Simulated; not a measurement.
C2H4OSi, SMILES `O=C[C][SiH3]` (charge 0, multiplicity 3).

Cartesian coordinates (Å):
SMILES: C(=O)[C][SiH3]
```xyz
8

O      2.7753    -0.1008     0.6075
C      1.7823    -0.1118    -0.1079
C      0.4572     0.0020     0.3696
Si    -1.3618     0.0886     0.2452
H      1.8883    -0.2153    -1.2084
H     -1.8104     1.3847     0.8118
H     -1.9400    -1.0343     1.0241
H     -1.7910    -0.0131    -1.1762
```
Charge 0, spin multiplicity 3.

Give the CASSCF energy and the corrected energy for the program with frozen-core SC-NEVPT2@CASSCF(2e,2o)/cc-pVTZ // PBE0-D3(BJ)/def2-TZVP.


```json
{
 "CASSCF energy": "-441.8179 Ha",
 "corrected_energy": "-442.4383 Ha"
}
```
